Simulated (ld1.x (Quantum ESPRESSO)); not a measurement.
# Scattering properties, ultrasoft potential for Ce

Ce (Z = 58), ultrasoft, made with ld1.x (Quantum ESPRESSO) 7.5 (LDA (PZ), fully relativistic). Core [Kr] 4d10 4f1, reference 5s2 5p6 5d2 6s1 6p0. Waves: 5s (bound): rcut 2.30, rcutus 3.00 bohr; 6s (bound): rcut 2.30, rcutus 3.00 bohr; 5p (bound): rcut 2.70, rcutus 3.55 bohr; 6p (bound, empty): rcut 2.70, rcutus 3.55 bohr; 5d (bound): rcut 3.75, rcutus 4.25 bohr; 5d channel at 0.25 Ry: rcut 3.75, rcutus 4.25 bohr. Local part: all-electron potential smoothed inside 3.30 bohr (lloc = -1). Core correction: Bessel-smoothed model core, default radius (core density twice the valence density). Augmentation charge: PSQ, inside the norm-conserving radii.

Open shells are filled in proportion to 2j + 1 (rel_dist='average').

The phase is arctan(r·u′/u) with u = r·R(r), unwrapped; energies in Ry, scanned from -5 to 5 Ry. A pole is an energy at which the radial function vanishes at the test radius. The pseudo phase is shifted by a multiple of π to meet the all-electron one at the reference energy, and phase errors are pseudo minus all-electron; the curves can meet again beyond the range given. Levels narrower than the energy grid can be missing from the lists of poles. n/a: not evaluated, since a narrow level or a reset projector energy made the automatic matching unsafe.

Q: For each channel, where are the poles, and over which energies does the pseudopotential scatter like the atom?

A:

| channel | radius (bohr) | reference energy (Ry) | poles, all-electron | poles, pseudo | unbroken range about the reference energy with phases within 0.05 rad | phase error 1 Ry above the reference energy (rad) |
| --- | --- | --- | --- | --- | --- | --- |
| s | 4.58 | -0.25 | 0.30, 3.18 | 0.25, 1.88 | below 0.5 | -0.174 |
| p1/2 | 4.58 | -0.09 | 0.78, 3.80 | 0.65, 2.63 | n/a | n/a |
| p3/2 | 4.58 | -0.08 | -1.53, 0.89, 3.97 | -1.53, 0.69, 2.60 | below 0.6 | -0.121 |
| d3/2 | 4.58 | -0.17 | -0.03, 1.94 | -0.03, 1.22 | below 0.6 | -0.558 |
| d5/2 | 4.58 | -0.16 | -0.01, 1.97 | -0.01, 1.26 | below 0.6 | -0.556 |

The ghost test of this file was not conclusive. Its overlap operator is not positive definite in a basis up to 400 Ry (lowest eigenvalue s -0.58), so the file is unfit for use: the generalised eigenproblem breaks down once the basis is large enough, and its test numbers describe a broken file.

Phases in the s channel:

```csv
E (Ry),all-electron,pseudo
-5.00,1.469,1.469
-4.48,1.463,1.463
-3.96,1.455,1.456
-3.44,1.445,1.444
-2.92,1.428,1.427
-2.40,1.416,1.415
-1.88,1.390,1.389
-1.36,1.343,1.341
-0.84,1.222,1.218
-0.32,-0.080,-0.083
0.20,-1.526,-1.545
0.72,-1.706,-1.851
1.24,-1.993,-4.433
1.76,-4.097,-4.690
2.28,-4.566,-4.776
2.80,-4.669,-4.864
3.32,-4.726,-5.075
3.84,-4.778,-6.726
4.36,-4.858,-7.596
4.88,-5.146,-7.730
```

The run behind this needed 6.7 s on one thread (processor not recorded).
